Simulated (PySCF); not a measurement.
GeH3, SMILES [GeH3] (connectivity only; charge and spin as stated), charge +1, multiplicity 1. Heavy atoms are numbered as in [GeH3:1]. Hydrogens are named by the atom that carries them.

Geometry optimised at r2SCAN-D4/def2-TZVPD. The spin state was assumed, not searched. The isomer is the one that the SMILES or the coordinates give; other isomers of the formula were not compared.

These are PySCF with ωB97X/def2-TZVPD values and carry that method's errors.

Mulliken values depend strongly on the basis, most of all with diffuse functions as here. Atomic charges (e), one atom of each kind:

```csv
atom,meta-Löwdin,IAO,Mulliken
Ge1 (GeH3),0.86,?,0.73
H on Ge1,0.05,?,0.09
```

**Question.** Fill in the missing entries. (Estimate from the structure and the level; the computed values follow.)

**Answer.** 
- Ge1 (GeH3), IAO: 0.96
- H on Ge1, IAO: 0.01
